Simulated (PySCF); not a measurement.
Does the structure fit the spectrum?

A compound C7H10FNSi gives the data below (simulated from a calculation) and was assigned the structure `C/N=C\C#C[C@@]1([SiH3])C[C@H]1F`.

¹³C{¹H} NMR (computed): δ 109.5 (C), 98.7 (CH), 88.1 (C), 84.2 (C), 37.9 (CH3, 2C), 5.6 (CH3).

¹H NMR (400 MHz, computed): δ 2.67 (s, 6H), 2.05 (s, 3H), 1.76 (s, 1H).

No solvent model, one computed conformer, no relativistic terms, fast rotation and ring inversion assumed for equivalent nuclei. Shielding tensors at PBE0/pcSseg-1 (GIAO); geometry: GFN2-xTB; PySCF 2.14.

Referencing at the same level of theory: ¹H, ¹³C vs TMS.

Problem. Compare with the shifts computed for the proposed structure, pairing carbons in order of shift.

Solution. Numbering as in the mapped SMILES `[CH3:1]/[N:2]=[CH:3]\[C:4]#[C:5][C@@:6]1([SiH3:7])[CH2:8][C@H:9]1[F:10]`. Each H is labelled by its parent atom.

```csv
atom,computed for proposal,given list,difference
C3,147.1,109.5,+37.6
C5,106.4,98.7,+7.7
C9,79.1,88.1,-9.0
C4,75.8,84.2,-8.4
C1,46.7,37.9,+8.8
C8,22.5,37.9,-15.4
C6,3.9,5.6,-1.7
```

The rms difference is 16.7 ppm and the largest +37.6 ppm at C3 (C=N carbon). The proposal also would give 7 carbon signals, not 6. The carbon types in order of shift don't match either: CH, C, CH, C, CH3, CH2, C for the proposal against C, CH, C, C, CH3, CH3, CH3 in the data. The proposal doesn't fit.

Problem. Which isomer fits?

Solution. SMILES C#C[Si@@](F)(C#CC)N(C)C.

Carbon types of the structure: 3 × C, 1 × CH, 3 × CH3, which accounts for all hydrogens. δC 109.5, 88.1, 84.2: alkyne carbon. δC 98.7: terminal alkyne carbon; the triple bond shields along its axis, which puts it between sp3 and sp2 carbons. δH 2.67: hydrogen on a methyl carbon bonded to N; its carbon carries N, hence the downfield position. δH 1.76: hydrogen on a terminal alkyne carbon; it lies on the axis of the triple bond, in its shielding cone.

Other isomers checked: N#C[C@@H]1CC[SiH2]C/C1=C/F (rms 31.7 ppm).

The data come from this structure; uniqueness wasn't tested.

Splittings by ¹⁹F in the carbon and heteronuclear signals aren't shown, as no couplings were computed. Shifts are as computed. Against solution values, carbons near 30 ppm lie about +3 ppm off and those near 130 ppm about +5 ppm. Of 1309 compounds with measured shifts, 239 miss one by over three times the rms of a fit or turn the order of signals round; such compounds aren't used in these exercises. Multiplicities follow the n + 1 count of equivalent neighbours, as no J values were calculated; m marks all less simple cases, F and P coupling included.

Cost: 3 timed runs behind this (PBE0/pcSseg-1 NMR shielding; inputs of 20 atoms) needed 89 s to 2.1 min of wall time each, on one thread of Arm Neoverse N1. The hosts were shared with other jobs, which can slow a run.
